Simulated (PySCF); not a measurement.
**Vertical ionisation of several complexes**

Computed with PySCF 2.14.0, TPSS, def2-SVP on the ligands and scalar-relativistic core potentials on the metal (def2; Stuttgart 1997 for actinides; CRENBL for Ra), no spin-orbit coupling, vacuum. One electron is taken off at the relaxed geometry; the lower of the one or two spin states computed is given. Charges are Mulliken's.

```json
{"compound": "Pb(CH3)3F", "state": "singlet", "point group": "Cs", "M–first ligand (Å)": "2.268", "ionisation energy (eV)": "9.10", "−ε(HOMO) (eV)": "6.34", "state after": "doublet", "change of charge on M (e)": "0.08", "spin on M after (e)": "0.09"}
{"compound": "Tl(CH3)2(OH)", "state": "singlet", "point group": "C1", "M–first ligand (Å)": "2.218", "ionisation energy (eV)": "8.75", "−ε(HOMO) (eV)": "5.40", "state after": "doublet", "change of charge on M (e)": "0.19", "spin on M after (e)": "0.05"}
{"compound": "TlH3", "state": "singlet", "point group": "D3h", "M–first ligand (Å)": "1.760", "ionisation energy (eV)": "10.18", "−ε(HOMO) (eV)": "7.02", "state after": "doublet", "change of charge on M (e)": "0.37", "spin on M after (e)": "0.21"}
{"compound": "PbI2", "state": "singlet", "point group": "C2v", "M–first ligand (Å)": "2.852", "ionisation energy (eV)": "8.80", "−ε(HOMO) (eV)": "6.23", "state after": "doublet", "change of charge on M (e)": "0.20", "spin on M after (e)": "-0.06"}
{"compound": "ThO2(NH3)4", "state": "singlet", "point group": "C4h", "M–first ligand (Å)": "1.986", "ionisation energy (eV)": "5.05", "−ε(HOMO) (eV)": "2.14", "state after": "doublet", "change of charge on M (e)": "0.60", "spin on M after (e)": "0.28"}
```

(1) What follows for compound Bi(BH4)3, state singlet, point group C3, M–first ligand (Å) 2.078?

One start shape was tried for each compound. Distances are means of the shortest metal–ligand contacts. Open shells may have lower solutions than those found. Not shown here to be minima: Bi(BH4)3, Pb(CH3)3F, Tl(CH3)2(OH), TlH3, PbI2, ThO2(NH3)4. Where the spin on M lies well between 0 and 1 the hole is shared, which such functionals overdo.

Answers

(1) ionisation energy (eV): 10.15, −ε(HOMO) (eV): 7.78, state after: doublet, change of charge on M (e): 0.12, spin on M after (e): 0.12.

Cost: 18 timed runs behind this (inputs of 3 to 19 atoms) needed 3 s to 11 min of wall time each (median 69 s), on 2 to 4 threads of various AMD EPYC, Arm Neoverse and Intel Xeon processors. The hosts were shared with other jobs, which can slow a run.
